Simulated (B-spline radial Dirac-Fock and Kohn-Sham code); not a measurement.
# Electron momentum distribution of Np⁶⁸⁺: Compton profiles

System: Np⁶⁸⁺, configuration [Ar] 3d7.

Input file task.json (cfg lists n, l and occupation; rrms is the nuclear radius in fm):

```json
{"items": [{
  "Z": 93,
  "q": 68,
  "cfg": [[1, 0, 2], [2, 0, 2], [2, 1, 6], [3, 0, 2], [3, 1, 6], [3, 2, 7]],
  "A": 237,
  "rrms": 5.7436,
  "do": ["scatter"],
  "s": [0.0, 0.07, 0.08, 0.09, 0.11, 0.13, 0.16, 0.19, 0.23, 0.27, 0.32, 0.39, 0.46, 0.55, 0.65, 0.78, 0.93, 1.1, 1.31, 1.57, 1.87, 2.22, 2.65],
  "pz": [0, 0.1, 0.14, 0.21, 0.3, 0.43, 0.61, 0.88, 1.3, 1.8, 2.6, 3.8, 5.4, 7.8, 11.0, 16.0, 23.0, 33.0, 48.0, 69.0, 99.0],
  "hv_scatter": [5000, 8047.8, 17479.3, 20000, 30000, 100000, 500000, 1000000]
}]}
```

Run with: `python xray_run.py task.json out`

These are calculated numbers from a radial atomic solver; the model is the impulse approximation on configuration-average Dirac-Fock orbitals. pz is in atomic units of momentum; subshell profiles are per electron, for a selection of subshells; open shells are spread over both j values by their weights.

```
  pz   J total  J 1s1/2   J 2p1/2   J 2p3/2   J 3d5/2
   0    0.6271  0.00730    0.0125    0.0149    0.0234
0.88    0.6257  0.00730    0.0125    0.0149    0.0234
 1.3    0.6241  0.00730    0.0125    0.0149    0.0234
 1.8    0.6214  0.00730    0.0125    0.0149    0.0234
 2.6    0.6151  0.00729    0.0125    0.0149    0.0234
 3.8    0.6015  0.00727    0.0125    0.0149    0.0234
 5.4    0.5756  0.00725    0.0125    0.0149    0.0233
 7.8    0.5220  0.00719    0.0124    0.0148    0.0230
  11    0.4332  0.00707    0.0123    0.0145    0.0216
  16    0.2972  0.00683    0.0117    0.0134    0.0166
  23    0.1704  0.00638    0.0100    0.0107   0.00830
  33   0.08419  0.00558   0.00699   0.00642   0.00224
  48   0.03438  0.00428   0.00333   0.00238  0.000293
  69   0.01313  0.00274   0.00108  0.000554  2.40e-05
  99  0.004822  0.00138  0.000256  8.67e-05  1.42e-06
```

J(0) = 0.6271. The 3p3/2 subshell gives the largest part, 22 %.

Mean momentum ⟨p⟩ by subshell (a.u.): 1s1/2 114, 2s1/2 40.6, 2p1/2 52.5, 2p3/2 42.1, 3s1/2 21.0, 3p1/2 24.8, 3p3/2 21.8, 3d3/2 26.0, 3d5/2 25.1.
